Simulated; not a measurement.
Values are calculated unless marked as measured or tabulated.
Hg3+, configuration [Kr] 4d10 4f14 5s1 5p6 5d9 6s1 (not the ground configuration). Code: a radial shooting solver on a logarithmic mesh with Libxc functionals. Model: non-relativistic Kohn-Sham, AM05, spin-unpolarised, spherical densities, point nucleus; relativity is left out, which matters for an element this heavy.

Radial electron density D(r) = 4 pi r^2 rho(r):

r (bohr),D(r) (e/bohr)
0.0008422,2.858
0.001141,5.005
0.001535,8.496
0.002063,14.11
0.002774,22.77
0.003759,35.75
0.005054,52.59
0.006795,72.21
0.009136,90.61
0.01238,101.9
0.01665,101.5
0.02238,95.20
0.03033,99.44
0.04078,122.8
0.05483,143.7
0.07372,134.5
0.09991,119.2
0.1343,132.5
0.1806,123.1
0.2428,83.25
0.3291,86.67
0.4424,83.18
0.5948,42.65
0.7997,23.05
1.084,18.57
1.457,10.00
1.959,3.466
2.655,0.8986
3.57,0.1642
4.799,0.01323
6.453,0.0002944

D(r) has 4 maxima, at r = 0.0141, 0.0585, 0.149, 0.377 bohr, and minima at 0.0246, 0.0999, 0.272 bohr, inside which lie 1.94, 11.48, 30.48 electrons.

The calculation behind this took 0.17 s of wall time on one thread (processor not recorded).
